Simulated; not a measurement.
Two structures of C₂H₈SSi, singlet, reached by relaxing down either side of one saddle point (PBE0-D4/def2-TZVP). Energies are electronic, without zero-point energy. Program: an electronic-structure code. Basis: def2-TZVPP and def2-QZVPP. Cores are frozen in the correlated methods. Extrapolation: Hartree–Fock as exp(−7.88 √X), correlation as X^−2.97. First:

```
12
angstrom
Si -0.7032 1.0095 0.5168
C 0.8638 0.1138 0.0220
C 0.6848 -0.8567 -1.1400
S -2.2764 -0.3319 1.0863
H -1.6377 -0.7934 2.1750
H -0.4174 1.9619 1.6235
H -1.2790 1.7490 -0.6371
H 1.6089 0.8810 -0.2218
H 1.2492 -0.4079 0.9054
H -0.0563 -1.6233 -0.9029
H 0.3416 -0.3397 -2.0399
H 1.6216 -1.3620 -1.3873
```

Second:

Si1  (-1.433, 1.653, 0.740)
C2  (0.980, -0.338, 0.169)
C3  (0.507, -1.304, -0.900)
S4  (-2.903, 0.506, 0.200)
H5  (0.470, -0.514, 1.120)
H6  (-0.850, 1.714, 2.103)
H7  (-0.788, 2.671, -0.127)
H8  (0.812, 0.704, -0.139)
H9  (2.053, -0.422, 0.359)
H10  (0.698, -2.338, -0.603)
H11  (-0.566, -1.203, -1.075)
H12  (1.021, -1.130, -1.848)
(Å)

(1) Which bonds change from the first to the second?

(2) Give the saddle point's structure and its height above each. (Judge from chemistry; the value comes from the calculation.)

T1 diagnostic: at most 0.016.

## Answers

(1) C₂H₈SSi (CC[SiH2]S) → SiH₂S ([SiH2][S]) + C₂H₆ (CC); bonds formed: C2–H5; bonds broken: Si1–C2, S4–H5.

(2) Computed: 229.9 kJ/mol above the first and 127.7 kJ/mol above the second (CCSD(T) at an estimated basis limit (MP2 extrapolated from triple and quadruple zeta, plus CCSD(T) − MP2 in triple zeta)).
```xyz
12
angstrom
Si -0.9757 1.1409 0.6285
C 0.6447 -0.1220 0.2492
C 0.5656 -0.9370 -1.0291
S -2.2472 -0.2070 1.4505
H -0.5312 -0.4250 0.8972
H -0.3284 2.1917 1.4576
H -1.1381 1.6478 -0.7605
H 1.2270 0.8021 0.1215
H 1.1585 -0.6466 1.0627
H -0.0481 -1.8282 -0.8846
H 0.1165 -0.3574 -1.8380
H 1.5563 -1.2591 -1.3550
```

Labels in which every atom is bracketed show which atoms are joined, not bond orders.

For scale, one of the runs: CCSD(T)/def2-TZVPP, 258 basis functions, launched by `dft run in.yaml --threads 4 --pin off --events-out ev --progress --plain --max-ram 9574MiB`. The run took 100 s on 4 CPU threads of an Arm Neoverse V2 (shared host), with 5.6 GiB of host memory at its peak.
